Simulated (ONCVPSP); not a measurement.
**Plane-wave convergence, ONCV potential for strontium (Sr)**

strontium (Sr), optimised norm-conserving Vanderbilt (ONCV), made with ONCVPSP 4.0.1 (PBE, scalar-relativistic). Core [Ar] 3d10, reference 4s2 4p6 5s1.75 5p0.25. Waves: 4s+5s: rc 2.40 bohr, ncon 3, nbas 7, qcut 5 1/bohr, 2 projectors; 4p+5p: rc 2.05 bohr, ncon 4, nbas 7, qcut 7.5 1/bohr, 2 projectors; d scattering state at 0.05 Ha: rc 2.45 bohr, ncon 4, nbas 9, qcut 4.4 1/bohr, 2 projectors, debl 3.3 Ha. Local part: polynomial inside 1.30 bohr (lpopt 5, dvloc0 1 Ha). Core correction: Teter function, fcfact 5, rcfact 1.2.

Question: For each optimised wave give the share of its norm inside rc, the residual kinetic energy above qcut (Ha) and the cutoffs (Ha) for errors of 10, 1, 0.1 and 0.01 mHa per electron.

Answer:

```json
{"wave": "4s", "norm inside rc": "0.970", "residual KE": "7.2e-07", "10 mHa": "2.7", "1 mHa": "6.2", "0.1 mHa": "8.8", "0.01 mHa": "10.7"}
{"wave": "5s", "norm inside rc": "0.075", "residual KE": "7.5e-07", "10 mHa": "2.2", "1 mHa": "4.9", "0.1 mHa": "8.7", "0.01 mHa": "10.7"}
{"wave": "4p", "norm inside rc": "0.816", "residual KE": "4.8e-08", "10 mHa": "5.6", "1 mHa": "12.8", "0.1 mHa": "17.7", "0.01 mHa": "21.1"}
{"wave": "5p", "norm inside rc": "0.025", "residual KE": "1.8e-09", "10 mHa": "3.5", "1 mHa": "5.6", "0.1 mHa": "13.2", "0.01 mHa": "18.6"}
{"wave": "d projector 1", "norm inside rc": "0.087", "residual KE": "4.3e-05", "10 mHa": "4.4", "1 mHa": "6.9", "0.1 mHa": "9.0", "0.01 mHa": "22.8"}
{"wave": "d projector 2", "norm inside rc": "0.192", "residual KE": "1.4e-02", "10 mHa": "10.2", "1 mHa": "35.0", "0.1 mHa": "62.8", "0.01 mHa": "71.6"}
```

The occupied waves need 13 Ha and 18 Ha for 1 and 0.1 mHa. The cutoffs count occupied waves only; projector 2 of the d channel, the hardest unoccupied one, needs 35 Ha at the loose tolerance. Note: no bound ghost flagged; GHOST(+) flagged for s at 75.0 eV.

The ONCVPSP run behind this took 4.9 s of wall time on one thread (processor not recorded).
